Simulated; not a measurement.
Gas-phase electronic energies from the program, PBE0-D4/def2-TZVP geometries. CBS: MP2 limit from def2 TZ/QZ plus the TZ coupled-cluster correction, frozen cores. Each species was taken in one conformer, which may not be the lowest.

`C=C[SiH2][SiH2]O` + `N[SiH](Cl)Cl` → `C=C[SiH2]N[SiH](Cl)Cl` + `O[SiH3]`  (cleavage of the Si–Si bond)

`C=C[SiH2][SiH2]O`:

Cartesian coordinates in Å:
```
C 1.331 -2.204 0.136
C 0.327 -1.476 -0.344
Si -0.711 -0.339 0.701
Si -0.407 1.886 0.036
O -0.766 1.937 -1.580
H 1.591 -2.196 1.191
H 1.938 -2.842 -0.501
H 0.119 -1.523 -1.412
H -0.304 -0.481 2.128
H -2.157 -0.682 0.580
H 1.000 2.325 0.283
H -1.283 2.816 0.810
H -0.678 2.779 -2.028
```

`N[SiH](Cl)Cl`:

Z-matrix (Å, degrees):
```
Si
Cl 1 2.041
Cl 1 2.056 2 107.0
N 1 1.692 2 107.5 3 124.1
H 1 1.472 2 110.9 3 -115.5
H 4 1.007 1 120.6 2 -43.0
H 4 1.008 1 120.1 2 169.5
```

`C=C[SiH2]N[SiH](Cl)Cl`:

```xyz
14

C    -1.871    0.473   -0.855
C    -0.770    0.969   -1.413
Si    0.940    0.371   -1.017
N     0.940   -0.864    0.211
Si    0.690   -0.767    1.886
Cl   -0.991   -1.800    2.453
Cl    0.460    1.201    2.366
H    -1.829   -0.328   -0.122
H    -2.861    0.846   -1.100
H    -0.878    1.775   -2.139
H     1.557   -0.255   -2.218
H     1.785    1.514   -0.592
H     1.036   -1.805   -0.149
H     1.790   -1.329    2.690
```

`O[SiH3]`:

Cartesian coordinates in Å:
```
O 1.027 0.493 0.587
Si -0.316 0.012 -0.238
H 1.468 -0.152 1.140
H -0.013 -1.102 -1.179
H -0.775 1.199 -0.994
H -1.391 -0.449 0.683
```

```csv
species,SCS-MP2/def2-TZVPP energy (Eh)
`C=C[SiH2][SiH2]O`,-734.05334
`N[SiH](Cl)Cl`,-1265.04121
`C=C[SiH2]N[SiH](Cl)Cl`,-1632.53135
`O[SiH3]`,-366.59311
```

Q: Work out ΔE.

A: ΔE = (-1632.53135) + (-366.59311) − (-734.05334) − (-1265.04121) = -0.02991 Eh = -18.8 kcal/mol. CCSD(T)/CBS gives -16.6 kcal/mol.

Largest T1 diagnostic among the species: 0.012.

The D4 term adds −2.9 kcal/mol with B3LYP and −1.7 kcal/mol with PBE0; it sums over pairs of atoms, weighted by their polarisabilities, and B3LYP, whose exchange is more repulsive, gets the larger term. From PBE to PBE0 (25 % exact exchange), in def2-TZVPP and without D4, ΔE moves by −1.8 kcal/mol.

B3LYP here is the variant with VWN-RPA as its local correlation; programs differ in this.

Wall-clock times of runs on species here (6 to 14 atoms): PBE0-D4/def2-TZVPP single point (4 runs), 1 to 5.5 s each on 2 to 4 threads, plus one NVIDIA H100 GPU for one of the runs; CCSD(T)/def2-TZVPP single point (4 runs), 4.2 to 65 s each on 2 to 4 threads, plus one NVIDIA H100 GPU for 2 of the runs; PBE0-D4/def2-TZVP relaxation (4 runs), 6 to 49 s each on 2 to 4 threads, plus one NVIDIA H100 GPU for one of the runs; PBE0-D4/def2-TZVP vibrational analysis (2 runs), 22 to 90 s each on 2 threads. They ran on AMD EPYC 7R13 or Intel Xeon 6975P-C (where recorded). Some hosts and some GPUs were shared, and the program was a development build.
